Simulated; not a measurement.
Isolated molecules relaxed with PBE0-D4/def2-TZVP; ΔE leaves out vibrations. CBS: MP2 limit from def2 TZ/QZ plus the TZ coupled-cluster correction, frozen cores. This one scheme is used for every species. Functionals use def2-TZVPP. B3LYP here is the variant with VWN-RPA as its local correlation; programs differ in this. Each species was taken in one conformer, which may not be the lowest.

Consider the ligand exchange at a B–O bond: `CC(C)BO` + NH₃ → `CC(C)BN` + H₂O.

```csv
level,ΔE (kJ/mol)
revPBE,4.3
r2SCAN,4.4
B3LYP,5.2
MP2/def2-TZVPP,1.2
CCSD/def2-TZVPP,3.6
HF/def2-QZVPP,9.7
SCS-MP2/def2-QZVPP,2.3
HF/CBS(def2),9.7
```

Task: What does CCSD(T)/CBS give? (Estimate.)

Result: the program gave: +0.7 kJ/mol. The listed levels differ from it by 3.6, 3.7, 4.5, 0.5, 2.9, 9.0, 1.6, 9.0 kJ/mol.

Task: What do rigid-rotor, harmonic-oscillator terms from PBE0-D4/def2-TZVP frequencies (298.15 K, 1 bar) make of the CCSD(T)/CBS value? (Best estimate.)

Result: The calculation gave: ΔZPE = -1.2 kJ/mol, ΔH = 0.0 kJ/mol, ΔS = -4 J/(mol·K), ΔG = +1.2 kJ/mol. Modes under 50 cm⁻¹ make the entropy rough.

Largest T1 diagnostic among the species: 0.011.

In def2-TZVPP, CCSD(T) changes the Hartree–Fock value by −6.5 kJ/mol (the triples alone add −0.5 kJ/mol) and MP2 changes it by −8.5 kJ/mol. At CCSD(T), def2-SVP lies +8.9 kJ/mol from the extrapolated value and def2-TZVPP +2.4 kJ/mol.

CCSD(T)/CBS has its own doubt, a few kJ/mol and more with outer-core shells, so smaller differences from it don't rank the levels.

Wall-clock times of runs on species here (3 to 15 atoms): PBE0-D4/def2-TZVPP single point (4 runs), 0.2 to 3.3 s each on 2 to 4 threads; CCSD(T)/def2-QZVPP single point (2 runs), 1.4 to 10 s each on 2 threads; MP2/def2-QZVPP single point (2 runs), 37 to 40 s each on 4 threads; CCSD(T)/def2-TZVPP single point (4 runs), 0.3 s to 14 min each on 2 to 4 threads. They ran on AMD EPYC 7R13 or Arm Neoverse V1 (where recorded). Some hosts were shared with other jobs. The program was a development build.
